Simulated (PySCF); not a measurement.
CH3Cl2Si, doublet, at a GFN2-xTB geometry, with bond 6-1 at 1.4 times its length. Base run: PySCF with CASSCF(3,3)/6-31G.

Here is a job for PySCF.
```python
from pyscf import gto, scf, mcscf
import numpy

mol = gto.Mole()
mol.atom = '''
    C    -2.01490851   -0.50472594   -0.01012499
    Si   -0.22990276   -0.09874099   -0.53348346
    Cl    1.06005785   -1.41882571    0.33601417
    Cl    0.25958269    1.78170188    0.08859915
    H    -2.10708185   -0.44400896    1.07351521
    H    -2.40947436   -1.90816686   -0.43764263
    H    -2.72197639    0.19302733   -0.44692861
'''
mol.basis = '6-31g'
mol.spin = 1
mol.verbose = 4
mol.build()

mf = scf.ROHF(mol)
mf.kernel()
mc = mcscf.CASSCF(mf, 3, 3)
mc.fix_spin_(ss=0.75)
mc.kernel()
occ = numpy.linalg.eigvalsh(mc.fcisolver.make_rdm1(mc.ci, mc.ncas, mc.nelecas))[::-1]
ss = mc.fcisolver.spin_square(mc.ci, mc.ncas, mc.nelecas)[0]
print('natural occupations', occ.round(4), ' <S^2>', round(ss, 4))
```

Each row names what was changed in the base input (with any setting that the change needs).

| change | ΔE vs base (mEh) | natural occupations | <S^2> of the state | core-seconds (rough) |
|---|---|---|---|---|
| base | 0.000 | 1.93 1.00 0.07 | 0.75 | 4 |
| orbitals = fixed (CASCI) | ___ | 2.00 1.00 0.00 | 0.75 | 1 |
| active space = 7 electrons, 6 orbitals | -11.146 | 2.00 1.98 1.93 1.00 0.07 0.02 | 0.75 | 10 |
| active space = 7 electrons, 8 orbitals | -32.731 | 1.99 1.98 1.93 1.00 0.06 0.02 0.01 0.00 | 0.75 | 20 |
| state_average = 2 states | ___ | - | - | 5 |
| fix_spin_ = off | 0.000 | 1.93 1.00 0.07 | 0.75 | 4 |
| solver = newton | 0.000 | 1.93 1.00 0.07 | 0.75 | 4 |
| orbitals = fixed (CASCI); correction = SC-NEVPT2 | -200.9 | 2.00 1.00 0.00 | 0.75 | 2 |
| correction = SC-NEVPT2 | -206.5 | 1.93 1.00 0.07 | 0.75 | 4 |
| active space = 3 electrons, 4 orbitals | ___ | ___ | 0.75 | 6 |
| conv_tol = 1e-5 | 0.000 | 1.93 1.00 0.07 | 0.75 | 4 |

Task: Complete the blanks.

Result: 
- orbitals = fixed (CASCI), ΔE vs base (mEh): 28.134
- state_average = 2 states, ΔE vs base (mEh): 39.412
- active space = 3 electrons, 4 orbitals, ΔE vs base (mEh): -1.443
- active space = 3 electrons, 4 orbitals, natural occupations: 1.93 1.00 0.06 0.00

Active orbitals are taken around the Fermi level unless the row says otherwise; CASSCF can end in different local minima, and two programs can end on different orbitals. State-averaged rows give the lowest state.

Open shells are given as the SCF converged; they aren't shown to be the lowest states, and a large step between rows can be another state.
